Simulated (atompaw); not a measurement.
**Pseudopotential generation for Ta (Z = 73): PAW (atompaw), PBE, scalar-relativistic.**

The input file (atompaw 4.2.0.5):

```
Ta 73
GGA-PBE scalarrelativistic loggrid 2001 logderivrange -8 5 326
6 6 5 4 0 0
6 0 1.5
6 1 0
5 2 3
0 0 0
c
c
c
c
v
v
c
c
c
v
v
c
c
v
v
3
2.90 2.70 2.80 1.95
n
n
y
0.9
n
y
-0.1
n
custom rrkj vanderbiltortho besselshape
4 0.5 troulliermartins
1.30
1.70
1.70
2.90
2.90
2.90
1.15
1.15
PWSCFOUT
UPFDX 0.0125d0 UPFXMIN -7.d0 UPFZMESH 73.d0
END
```

Command:

```bash
atompaw < Ta.input > Ta.log
```

Output (summary file):

```
[... start of the log left out ...]
         rc =    2.9144765273332829
        irc =         1516
   rc_shape =    2.7035433544898066
    rc_vloc =    2.8166313959580673
    rc_core =    1.9612143828759887
   Vloc: Norm-conserving Troullier-Martins with l= 4;e=   5.0000E-01
   Projector type: RRKJ pseudization + Vanderbilt ortho.
   Bessel compensation charge shape zeroed at   2.7035E+00

 Number of basis functions     8
 No.   n  nodes  l      Energy         Cp coeff         Occ
  1    5    4    0   -0.5618610E+01  0.2651272E+00  0.2000000E+01
  2    6    5    0   -0.6203849E+00 -0.9314840E+01  0.1500000E+01
  3    5    3    1   -0.3149771E+01 -0.6196768E+00  0.6000000E+01
  4    6    4    1   -0.2861243E+00  0.7975359E+01  0.0000000E+00
  5    5    2    2   -0.5076786E+00 -0.5659498E+01  0.3000000E+01
  6  999    3    2    0.9000000E+00 -0.3256209E+00  0.0000000E+00
  7    4    0    3   -0.2068593E+01 -0.4995665E+00  0.1400000E+02
  8  999    1    3   -0.1000000E+00 -0.1011698E+02  0.0000000E+00

 Eigenvalues of overlap operator (in the basis of projectors):
    1       -2.89236517E-02
    2        2.46580106E-02
    3        4.15933366E-01
    4        9.91699686E+00
    5        1.51374663E+01
    6        4.59685424E+01
    7        1.72216366E+02
    8        3.25061756E+02

The overlap operator has at least one negative eigenvalue!
It might be not positive definite...
Program is stopping.
This probably means that your projectors are too similar
or that your PAW basis is incomplete.
Advice: try to change your input parameters (f.i. : reference energies).
```

The run stopped because the overlap operator built from these waves and projectors is not positive definite.

The run took about 32 s on one core of a shared server CPU.
